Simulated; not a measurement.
Species: Be+. Configuration: [He] 2s1. Method: scalar-relativistic Kohn-Sham, r2SCAN, spin-polarised, spherical densities, finite nucleus; open shells are filled with parallel spins first; meta-GGA in the generalised Kohn-Sham scheme; Fermi nuclear charge, rms radius 2.519 fm; computed with a radial shooting solver on a logarithmic mesh with Libxc functionals.

Normalised radial functions P(r) = r R(r), r in bohr:

| r | 1s up | 2p up |
|---|---|---|
| 0.01397 | 0.1948 | 0.0004 |
| 0.01908 | 0.2607 | 0.0007 |
| 0.02586 | 0.3439 | 0.0013 |
| 0.03533 | 0.4523 | 0.0024 |
| 0.04826 | 0.5869 | 0.0044 |
| 0.06541 | 0.7430 | 0.0078 |
| 0.08936 | 0.9234 | 0.0139 |
| 0.1221 | 1.1096 | 0.0244 |
| 0.1668 | 1.2744 | 0.0419 |
| 0.226 | 1.3764 | 0.0694 |
| 0.3088 | 1.3771 | 0.1127 |
| 0.4218 | 1.2403 | 0.1759 |
| 0.5717 | 0.9795 | 0.2580 |
| 0.781 | 0.6397 | 0.3622 |
| 1.067 | 0.3256 | 0.4848 |
| 1.458 | 0.1251 | 0.5942 |
| 1.976 | 0.0336 | 0.6371 |
| 2.699 | 0.0049 | 0.5584 |
| 3.687 | 0.0003 | 0.3688 |
| 4.997 | 0.0000 | 0.1705 |
| 6.827 | 0.0000 | 0.0477 |

1s up: eigenvalue -120.09 eV, 0 radial nodes, <r> = 0.417 bohr, 90 % of the charge inside 0.750 bohr. 2p up (empty): eigenvalue -10.128 eV, 0 radial nodes, <r> = 2.37 bohr, 90 % of the charge inside 3.80 bohr.

Timing: the calculation behind this took 0.17 s of wall time on one thread (processor not recorded).
